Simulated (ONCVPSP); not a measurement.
actinium: excitation energies, all-electron against ONCV

* Element: actinium
* Generator: ONCVPSP 4.0.1
* Type: optimised norm-conserving Vanderbilt (ONCV)
* Functional: revPBE
* Relativity: scalar-relativistic
* Frozen core: [Xe] 4f14 5d10
* Valence charge: 11
* Reference configuration: 6s2 6p6 6d1 7s1.75 7p0.25
* Partial waves: 6s+7s: rc 3.10 bohr, ncon 3, nbas 6, qcut 4.6 1/bohr, 2 projectors; 6p+7p: rc 3.55 bohr, ncon 4, nbas 8, qcut 4.8 1/bohr, 2 projectors; 6d: rc 3.10 bohr, ncon 4, nbas 7, qcut 2.9 1/bohr, 2 projectors, debl 0.5 Ha; f scattering state at 0.45 Ha: rc 2.85 bohr, ncon 4, nbas 9, qcut 4 1/bohr, 2 projectors, debl 2.7 Ha
* Local potential: polynomial inside 1.85 bohr (lpopt 5, dvloc0 4 Ha)
* Core correction: Teter function, fcfact 2, rcfact 1.05

In the f channel the program set the typed energies aside and used -0.009, 2.691 Ha.

Energies are relative to the spin-unpolarised reference configuration 6s2 6p6 6d1 7s1.75 7p0.25; without spin polarisation the order of configurations can differ from experiment.

```csv
valence configuration,charge,ΔE all-electron (eV),error AE − PS (meV)
6s2 6p6 6d1 7s2 7p0,0,-0.689,0.0
6s2 6p6 6d1 7s1 7p0,+1,5.502,-2.4
6s2 6p6 6d1 7s0 7p0,+2,16.628,-7.8
```

**Question.** What are ΔE and the potential's error for 6s2 6p6 6d2 7s0 7p0?

**Answer.** ΔE = 6.765 eV all-electron; the error (AE − PS) is -22 meV.

The ONCVPSP run behind this took 5.8 s of wall time on one thread (processor not recorded).
